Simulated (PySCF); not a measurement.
PySCF job for C3H5GeNO, SMILES C1=[N][Ge@H]([O]1)[CH]=C, PBE/pcSseg-1. Geometry: PBE0-D3(BJ)/def2-SVP. The structure was generated by enumeration; whether it is a known compound was not checked. One conformer was computed; it need not be the lowest.

```python
import numpy as np
from pyscf import gto, scf, dft
from pyscf.prop.nmr import rks as nmr

mol = gto.M(
    atom='''
    C    -2.40248361   -0.54439370   -0.22098294
    C    -1.71314409    0.58672196   -0.04023674
    Ge    0.17513734    0.50728730    0.29448346
    N     1.39452803    0.15841348   -1.10014552
    C     1.44735864   -1.02897055   -0.61478571
    O     0.69046034   -1.30537665    0.46674572
    H    -1.91054976   -1.52255801   -0.19060992
    H    -3.48344369   -0.53762249   -0.39874416
    H    -2.22238192    1.55688391   -0.06124332
    H     0.67270082    1.37958528    1.45642994
    H     2.06351517   -1.85550999   -1.00621788
    ''',
    basis='pcSseg-1',
    charge=0,
    spin=0,
    max_memory=1600,
    verbose=3,
)
mf = dft.RKS(mol, xc='pbe')
mf.grids.level = 3
mf.conv_tol = 1e-10
mf.max_cycle = 100
mf.kernel()
n = nmr.NMR(mf)
n.verbose = 2
n.max_cycle_cphf = 60
sigma = n.kernel()
print('atom   isotropic/ppm   span/ppm')
for i, s in enumerate(sigma):
    w = np.linalg.eigvalsh((s + s.T) / 2)
    print(f'{mol.atom_symbol(i):2s}{i + 1:3d} {w.mean():14.3f} {w[2] - w[0]:11.3f}')
```

Log of the run:

```
converged SCF energy = -2323.42614869828
atom   isotropic/ppm   span/ppm
C   1         33.946     249.792
C   2         39.368     218.386
Ge  3       1119.226     318.175
N   4        -41.964     285.462
C   5          0.659     158.937
O   6         76.528     232.020
H   7         24.458       8.606
H   8         24.441       5.997
H   9         24.577       3.245
H  10         24.347      15.238
H  11         23.552       6.247
```

Self-consistency was reached.
